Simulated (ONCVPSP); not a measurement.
# Pseudopotential generation for Ra (Z = 88): ONCV, PBE, scalar-relativistic.

- Element: radium (Ra)
- Generator: ONCVPSP 4.0.1
- Type: optimised norm-conserving Vanderbilt (ONCV)
- Functional: PBE
- Relativity: scalar-relativistic
- Frozen core: [Rn]
- Valence charge: 2
- Reference configuration: 7s2
- Partial waves: 7s: rc 3.30 bohr, ncon 4, nbas 7, qcut 2.4 1/bohr, 3 projectors, debl 4 Ha; p scattering state at 0.36 Ha: rc 3.50 bohr, ncon 4, nbas 8, qcut 1.9 1/bohr, 2 projectors, debl 2.7 Ha; d scattering state at 0.47 Ha: rc 3.35 bohr, ncon 3, nbas 7, qcut 2.7 1/bohr, 2 projectors, debl 2 Ha
- Local potential: polynomial inside 2.55 bohr (lpopt 1, dvloc0 0 Ha)
- Core correction: Teter function, fcfact 5, rcfact 1.1

All-electron outer shells of the reference configuration (PBE, scalar-relativistic, ld1.x):

| shell | level (eV) | outermost node (bohr) | outermost maximum (bohr) |
| --- | --- | --- | --- |
| 7s | -3.28 | 2.00 | 4.10 |

(1) Is a potential produced?

## Answers

(1) No. ONCVPSP 4.0.1 stopped with "optimize: ERROR ps0norm > uunorm, code will stop": the continuity conditions at rc already need more norm inside rc than the all-electron wave has, so norm conservation cannot be met. It happened in the s channel.

Time and hardware: the ONCVPSP run behind this lasted 0.85 s of wall time on one thread (processor not recorded).
